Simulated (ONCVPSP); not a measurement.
# Pseudopotential generation for Hf: ONCV, PBEsol, scalar-relativistic.

ONCVPSP 4.0.1 was run on this input:

```
# ATOM AND REFERENCE CONFIGURATION
# atsym  z   nc   nv     iexc    psfile
  Hf 72.00   11    3  -116133      upf
#
#   n    l    f
    1    0    2.00
    2    0    2.00
    2    1    6.00
    3    0    2.00
    3    1    6.00
    3    2   10.00
    4    0    2.00
    4    1    6.00
    4    2   10.00
    4    3   14.00
    5    0    2.00
    5    1    6.00
    5    2    2.00
    6    0    1.75
#
# PSEUDOPOTENTIAL AND OPTIMIZATION
# lmax
    2
#
#   l,   rc,      ep,       ncon, nbas, qcut
    0    2.60    0.00    4    8    2.30
    1    1.55    0.00    4    7    8.90
    2    0.70    0.00    4    8   14.60
#
# LOCAL POTENTIAL
# lloc, lpopt,  rc(5),   dvloc0
    4    5    0.55   -1.00
#
# VANDERBILT-KLEINMAN-BYLANDER PROJECTORs
# l, nproj, debl
    0    2    3.40
    1    2    3.80
    2    2    2.90
#
# MODEL CORE CHARGE
# icmod, fcfact, rcfact
    3    5.25    1.40
#
# LOG DERIVATIVE ANALYSIS
# epsh1, epsh2, depsh
   -3.00    5.00    0.02
#
# OUTPUT GRID
# rlmax, drl
    6.00    0.01
#
# TEST CONFIGURATIONS
# ncnf
    4
# nvcnf
#   n    l    f
    3
    5    1    6.00
    5    2    2.00
    6    0    2.00
#
    3
    5    1    6.00
    5    2    2.00
    6    0    1.00
#
    3
    5    1    6.00
    5    2    2.00
    6    0    0.00
#
    3
    5    1    6.00
    5    2    2.50
    6    0    1.50
#
```

Command:

```bash
oncvpsp.x < Hf.dat > Hf.out
```

Output (shortened: citation, most of the input echo, consistency checks and plot data are left out):

```
[... start of the log left out ...]
    Energy error per electron        Cutoff
         Ha          eV             Ha
         0.01000     0.27211       20.03
         0.00100     0.02721       27.02
         0.00010     0.00272       32.27
         0.00001     0.00027       36.06

Calculating optimized projector #   2

 for l=   1

    Fraction of norm inside rc  0.074344
    Optimizing pswf for qcut=   8.91 a_B^-1,  ecut=  39.67 Ha
    Residual kinetic energy error=  4.59D-06 Ha

    Energy error per electron        Cutoff
         Ha          eV             Ha
         0.01000     0.27211       19.92
         0.00100     0.02721       28.15
         0.00010     0.00272       33.69
         0.00001     0.00027       38.23

   Wellstate for l =  2  n =  6
     eigenvalue =   2.7441
     asymptotic potential =   3.2441
     half-point radius =  2.1536

Calculating optimized projector #   1

 for l=   2

    Fraction of norm inside rc  0.020005
    Optimizing pswf for qcut=  14.59 a_B^-1,  ecut= 106.47 Ha
    Residual kinetic energy error=  1.34D-03 Ha
 ERROR pspot:  first pseudo wave function has node,          program will stop
 ERROR pspot: try changing psp parameters for this l
```

The run stopped because the optimised pseudo-wave of the first projector has a node, so the radial equation cannot be inverted for a potential.

The run took about 1.3 s on one core of a shared server CPU.
